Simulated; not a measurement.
Ideal-gas functions of CH$_{5}$NSSi, SMILES `[SiH3]/N=C\S` at 600 K and 1 bar, from a frequency run at PBE0-D4/def2-TZVP.

Molar mass 91.21 g/mol, point group Cs (symmetry number 1), electronic degeneracy 1, moments of inertia 41.554, 228.423, 264.017 u Å². Harmonic wavenumbers (cm⁻¹, unscaled): 72, 152, 262, 423, 444, 637, 705, 717, 767, 922, 932, 943, 948, 973, 1389, 1750, 2161, 2243, 2245, 2695, 3051.

Use S(trans) = R[1.5 ln M + 2.5 ln T − 1.1517]; rotational temperatures θ = 24.2544 K / I; S(rot) = R[ln(√π/σ · √(T³/θAθBθC)) + 1.5]; for each mode x = 1.438777 ν̃/T, S = R[x/(eˣ − 1) − ln(1 − e⁻ˣ)] and H = RT x/(eˣ − 1); 1 cm⁻¹ = 0.0119627 kJ/mol; R = 8.31446 J/(mol·K).

Q: By hand: the entropy, in J/(mol·K).

A: Translation 179.7. Rotation: θ = 0.5837, 0.1062, 0.0919 K, giving 118.5. Vibration, mode by mode: 22.93, 16.75, 12.31, 8.54, 8.18, 5.56, 4.87, 4.76, 4.33, 3.23, 3.17, 3.10, 3.07, 2.93, 1.33, 0.66, 0.29, 0.25, 0.24, 0.10, 0.05, in all 106.7. Electronic 0.0. Sum 404.9 J/(mol·K).

Q: By hand: H − E and G − E in kJ/mol, counted from the electronic energy.

A: Zero-point energy ½ × 24431 × 0.0119627 = 146.1; thermal vibration 33.6; translation, rotation and pV give 4 RT = 20.0. H − E = 199.7 kJ/mol, and G − E = 199.7 − 600 × 404.9/1000 = -43.2 kJ/mol.

Vibration gives 26 % of the entropy, 22.9 J/(mol·K) of it from the mode under 150 cm⁻¹: soft modes count most, and the harmonic formula is weakest for them. The sum counts one conformer and one mirror image; others add a mixing term.

Wall-clock times of runs on this molecule (9 atoms): PBE0-D4/def2-TZVP relaxation, 26 s; PBE0-D4/def2-TZVP vibrational analysis, 1.9 min. They ran on 2 threads of Arm Neoverse V2. The hosts were shared with other jobs. The program was a development build.
